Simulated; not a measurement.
Results of a calculation; reference values are marked as such.
Og, configuration [Rn] 5f14 6d8 7s2 7p6 6f2 (a chosen configuration; the ground configuration is not known). Code: a radial shooting solver on a logarithmic mesh with Libxc functionals. Model: scalar-relativistic Kohn-Sham, PBE, spin-polarised, spherical densities, finite nucleus; open shells are filled with parallel spins first (spin-orbit coupling, left out, can overturn this in heavy ions); Fermi nuclear charge, rms radius 6.14 fm (estimated from 0.836 A^(1/3) + 0.57 fm).

Unscreened Slater integrals over Kohn-Sham orbitals (cm^-1). They are taken over the spin-up orbitals.

integral,value
"F0(6f,6f)",28195
"F2(6f,6f)",10368
"F4(6f,6f)",6168.5
"F6(6f,6f)",4347.2
"F0(6f,7p)",43461
"F2(6f,7p)",16243
"G2(6f,7p)",13255
"G4(6f,7p)",8982.0
"F0(6f,7s)",47051
"G3(6f,7s)",10207
"F0(6f,6d)",49092
"F2(6f,6d)",12936
"F4(6f,6d)",7094.3
"G1(6f,6d)",11306
"G3(6f,6d)",6961.1
"G5(6f,6d)",4965.7
"F0(7p,7p)",83222
"F2(7p,7p)",45859
"F0(7p,7s)",94311
"G1(7p,7s)",46557
"F0(7p,6d)",100190
"F2(7p,6d)",36699
"G1(7p,6d)",13564
"G3(7p,6d)",11865
"F0(7s,7s)",115260
"F0(7s,6d)",129240
"G2(7s,6d)",41689
"F0(6d,6d)",156450
"F2(6d,6d)",85020
"F4(6d,6d)",58214

Derived for the open shells (J is the average intra-shell exchange parameter used in DFT+U). 6d: Racah B = F2/49 - 5 F4/441 = 1075 cm^-1, C = 35 F4/441 = 4620 cm^-1, C/B = 4.30, F4/F2 = 0.685, J = (F2 + F4)/14 = 10230 cm^-1. 6f: F4/F2 = 0.595, F6/F2 = 0.419, J = (286 F2 + 195 F4 + 250 F6)/6435 = 816.6 cm^-1.

The run behind this needed 0.68 s of wall time on one thread (processor not recorded).
